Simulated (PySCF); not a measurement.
## A survey of ³¹P NMR shifts

[PySCF: σ from GIAO-PBE0/pcSseg-1; geometry from GFN2-xTB; relativity neglected; isolated molecule; rapidly exchanging positions averaged; a single conformation]

Shieldings were converted by a linear fit to measured shifts: ³¹P: δ = 270.09 − 0.828σ (rms 18.1 ppm, 64 shifts vs H3PO4, solution or neat liquid). A few per cent of atoms miss by over 2 rms, more outside the fitted compound classes.

Q: Give the ³¹P shifts of `CC[C@H]1C[P@](C)(=O)C1`, `CP1(=O)CCCCC1`.

A: 
```
              compound                                        environment  δ (ppm)
CC[C@H]1C[P@](C)(=O)C1  phosphorus bonded to 3 C, O, in a 4-membered ring     13.7
         CP1(=O)CCCCC1  phosphorus bonded to 3 C, O, in a 6-membered ring     10.3
```

Q: Order these by ³¹P shift, lowest first.
A. C[P@@H](=O)C1CCCC1
B. COc1pcc(N(C)C)s1
C. CCC[P@@]1(=O)C[C@H]1C
D. C#C[SiH2][Si@@H](P)OCC
E. CC(C)=PCCCO
F. C[C@@H]1C[C@@H](C)[P@H](=O)C1

A: D (-240.7 ppm, phosphorus bonded to Si, 2 H), C (-47.2 ppm, phosphorus bonded to 3 C, O, in a 3-membered ring), A (7.0 ppm, phosphorus bonded to 2 C, O, H), F (32.5 ppm, phosphorus bonded to 2 C, O, H, in a 5-membered ring), B (107.3 ppm, phosphorus bonded to 2 C, in a 5-membered ring), E (227.7 ppm, phosphorus bonded to 2 C).

Timing: 8 timed runs behind this (PBE0/pcSseg-1 NMR shielding; inputs of 19 to 21 atoms) took 33 s to 2.2 min of wall time each (median 50 s), on one thread of Arm Neoverse V1 or Arm Neoverse V2 (where recorded). Some hosts were shared with other jobs.
